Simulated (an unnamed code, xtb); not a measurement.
One start relaxed at several levels (xtb for GFN2-xTB, else the unnamed code in def2-TZVPD; the unnamed code runs restricted): [GeHF4]−, start shape: trigonal bipyramidal, trans F/H.

```xyz
6

Ge     0.0138     0.0293     0.0309
H      0.4967     1.0529     1.1083
F     -0.5522    -1.1705    -1.2320
F     -0.0828     1.3768    -1.2059
F     -1.4441    -0.3711     1.0648
F      1.5684    -0.9177     0.2339
```
Charge -1, spin multiplicity 1.

Bonds are judged by distance (1.2 times the sum of covalent radii, 1.32 for bridging hydrogen, 1.5 where pieces are held stiffly; atoms across a flat four-ring of two O, N, S or halogen bridges, and doubly bridged s-block atoms, are not joined).

```json
[
 {"level": "GFN2-xTB", "first stationary point": "minimum", "lowering from it (kcal/mol)": "0.0", "final structure": "same bonds, trigonal bipyramidal, trans F/H", "point group": "C3v", "F–Ge bonds (Å)": "1.766 to 1.846", "Ge–H bonds (Å)": "1.504", "lowest mode (cm⁻¹)": "56", "rough cost (core-s, shared machine)": "-"},
 {"level": "PBE", "first stationary point": "minimum", "lowering from it (kcal/mol)": "0.0", "final structure": "same bonds, trigonal bipyramidal, trans F/H", "point group": "C3v", "F–Ge bonds (Å)": "1.801 to 1.819", "Ge–H bonds (Å)": "1.571", "lowest mode (cm⁻¹)": "94", "rough cost (core-s, shared machine)": "100"},
 {"level": "B3LYP (VWN5)", "first stationary point": "minimum", "lowering from it (kcal/mol)": "0.0", "final structure": "same bonds, trigonal bipyramidal, trans F/H", "point group": "C3v", "F–Ge bonds (Å)": "?", "Ge–H bonds (Å)": "?", "lowest mode (cm⁻¹)": "98", "rough cost (core-s, shared machine)": "300"}
]
```

Estimate the withheld B3LYP (VWN5) entries.


- B3LYP (VWN5), F–Ge bonds (Å): 1.787 to 1.802
- B3LYP (VWN5), Ge–H bonds (Å): 1.559

GFN2-xTB: Another start of this set ends 2.48 kcal/mol lower at this level (distorted trigonal bipyramidal, trans F/F; that end against this one: F–Ge 1.78/1.82/1.83 against 1.77/1.85 Å; sorted bond angles differing by up to 65°; C2v).
PBE: Another start of this set ends 2.83 kcal/mol lower at this level (trigonal bipyramidal, trans F/F; that end against this one: sorted bond angles differing by up to 59°; C2v).
B3LYP (VWN5): Another start of this set ends 3.55 kcal/mol lower at this level (trigonal bipyramidal, trans F/F; that end against this one: sorted bond angles differing by up to 59°; C2v).
